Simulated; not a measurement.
Reactions of CH₇BGeSe (`B[CH2][GeH2][SeH]`).

Calculated with an electronic-structure code (gas phase, PBE0-D4/def2-TZVP geometries, no zero-point term in ΔE). CCSD(T)/CBS adds triple-zeta CCSD(T) − MP2 to the extrapolated MP2 energy (def2 sets, frozen cores). This one scheme is used for every species. DFT in def2-TZVPP. B3LYP here is the variant with VWN-RPA as its local correlation; programs differ in this. For Ge, Se outer-core shells are correlated without core-valence functions, which leaves a few kJ/mol of doubt a bond. Scalar relativity is left out up to krypton. Each species was taken in one conformer, which may not be the lowest.

```tsv
reaction	CCSD/CBS(def2) (kcal/mol)	B2PLYP (kcal/mol)	B3LYP-D4 (kcal/mol)	CCSD(T)/CBS(def2) (kcal/mol)
`B[CH2][GeH2][SeH]` + `N[SiH3]` → `BN[SiH3]` + `[CH3][GeH2][SeH]`	-28.8	-30.3	-29.8	-28.8
`B[CH2][GeH2][SeH]` + orthosilicic acid → `BO[Si](O)(O)O` + `[CH3][GeH2][SeH]`	-26.2	-27.7	-27.5	-25.8
`B[CH2][GeH2][SeH]` + `BS` → `BSB` + `[CH3][GeH2][SeH]`	-11.4	-12.0	-11.0	-11.3
`B[CH2][GeH2][SeH]` + `OC(O)=S` → `[OH][GeH2][SeH]` + `BCC(O)=S`	-0.5	-0.7	0.1	-0.5
`B[CH2][GeH2][SeH]` + `N[SiH3]` → `BCN[SiH3]` + `[GeH3][SeH]`	22.8	21.5	20.7	23.4
`B[CH2][GeH2][SeH]` + `CC=C=N` → `CC([SeH])=C=N` + `B[CH2][GeH3]`	24.3	23.0	23.1	23.6
`B[CH2][GeH2][SeH]` + `CBNC` → `BN(C)BC` + `[CH3][GeH2][SeH]`	-19.7	-20.0	-19.5	-19.6
`B[CH2][GeH2][SeH]` + `N=CO` → `BN=CO` + `[CH3][GeH2][SeH]`	-19.7	-22.9	-23.4	-19.9
`B[CH2][GeH2][SeH]` + PH₃ → `P[SeH]` + `B[CH2][GeH3]`	10.8	10.3	10.4	10.8
`B[CH2][GeH2][SeH]` + H₂Se → `[SeH][SeH]` + `B[CH2][GeH3]`	14.8	13.4	12.9	14.8
```

Largest T1 diagnostic: 0.016, for `BCC(O)=S`.

Wall-clock times of runs on species here (3 to 14 atoms): PBE0-D4/def2-TZVPP single point (24 runs), 0.55 to 5 s each; PBE0-D4/def2-TZVP vibrational analysis (21 runs), 4.5 s to 4.1 min each. They ran on 2 to 4 threads of various AMD EPYC, Arm Neoverse and Intel Xeon processors (where recorded). Some hosts were shared, and the program was a development build.
